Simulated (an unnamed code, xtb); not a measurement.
Ligand exchange: NaBr + C2H3F → NaF + C2H3Br

Species: NaBr, singlet; C2H3F `C=CF`, singlet; NaF, singlet; C2H3Br (vinyl bromide) `C=CBr`, singlet. The partners trade Br for F: Na–Br and C–F bonds give way to Na–F and C–Br.

Shapes, held fixed at every level: PBE0-D4/def2-TZVP. Programs: unnamed code, xtb 6.7.1. The zero-point and thermal change to 298 K, harmonic and unscaled (PBE0-D4/def2-TZVP), is -3.5 kJ/mol.

```
               level                   kind  ΔH(298 K) (kJ/mol)  less CCSD(T)/def2-TZVPP core time (sum over the molecules)
            GFN2-xTB         semi-empirical               +47.8                    -27.4                                  –
   PBE-D4/def2-TZVPP                    GGA               +68.7                     -6.5                              8.2 s
r2SCAN-D4/def2-TZVPP               meta-GGA               +82.2                     +7.0                               17 s
 B3LYP-D4/def2-TZVPP          global hybrid               +75.6                     +0.4                               11 s
   B2PLYP/def2-TZVPP          double hybrid               +75.4                     +0.2                               15 s
       CCSD/def2-SVP  coupled cluster or CI              +100.8                    +25.6                                  –
     CCSD/def2-TZVPP  coupled cluster or CI               +79.9                     +4.7                                  –
  CCSD(T)/def2-TZVPP  coupled cluster or CI               +75.2                      0.0                               84 s
```

The highest level, CCSD(T)/def2-TZVPP, gives ΔH(298 K) = +75.2 kJ/mol; the levels span +47.8 to +100.8. The column of differences is taken from that level and isn't an error. No measured value is set beside it here. Relativity is left out for Br unless named. Correlated rows may include outer-core shells of Br, Na, which these sets cover unevenly. Core time is wall time times threads, on shared x86 and Arm servers, and rough.

Time and hardware: 38 timed runs behind this, on 1 to 4 threads of various AMD EPYC, Arm Neoverse and Intel Xeon processors (where recorded). Among them: PBE0-D4/def2-TZVP vibrational analysis in the unnamed code (4 runs, 2 to 6 atoms), 3.3 to 30 s each on 2 to 4 threads. The times give a sense of scale, and aren't a controlled comparison. Some hosts were shared, and the unnamed code was a development build.
